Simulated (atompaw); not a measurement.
## PBE PAW (atompaw) dataset for F, scalar-relativistic all-electron reference.

The input file (atompaw 4.2.0.5):

```
F 9
GGA-PBE scalarrelativistic loggrid 1500 logderivrange -4 5 226
2 2 0 0 0 0
2 1 5
0 0 0
c
v
v
1
1.85 1.65 1.25 1.25
y
-1.85
n
y
-0.4
n
custom polynom vanderbiltortho gaussian
2 -0.5 troulliermartins
1.85
0.95
1.85
1.85
PWSCFOUT
UPFDX 0.0125d0 UPFXMIN -7.d0 UPFZMESH 9.d0
END
```

Command:

```bash
atompaw < F.input > F.log
```

Output (summary file):

```
[... start of the log left out ...]
   2  1      5.0000000E+00 -8.1668708E-01

 Total energy
   Total                    :     -199.48875046052223
   Valence                  :      -59.07585362117985

 PAW parameters:
       lmax =            1
         rc =    1.8632485807435197
        irc =         1008
   rc_shape =    1.6613899778275696
    rc_vloc =    1.2520460186999876
    rc_core =    1.2520460186999876
   Vloc: Norm-conserving Troullier-Martins with l= 2;e=  -5.0000E-01
   Projector type: polynomial pseudization + Vanderbilt ortho.
   Gaussian compensation charge shape with gausstol =   1.0000E-04

 Number of basis functions     4
 No.   n  nodes  l      Energy         Cp coeff         Occ
  1    2    1    0   -0.2197580E+01 -0.1074879E+02  0.2000000E+01
  2  999    2    0   -0.1850000E+01 -0.3321782E-01  0.0000000E+00
  3    2    0    1   -0.8166871E+00 -0.1088384E+03  0.5000000E+01
  4  999    1    1   -0.4000000E+00 -0.1040746E+01  0.0000000E+00

 Eigenvalues of overlap operator (in the basis of projectors):
    1       -3.44783137E-03
    2        3.94146254E-02
    3        1.23129858E+02
    4        5.94935356E+03

The overlap operator has at least one negative eigenvalue!
It might be not positive definite...
Program is stopping.
This probably means that your projectors are too similar
or that your PAW basis is incomplete.
Advice: try to change your input parameters (f.i. : reference energies).
```

The run stopped because the overlap operator built from these waves and projectors is not positive definite.

The run took about 3 s on one core of a shared server CPU.
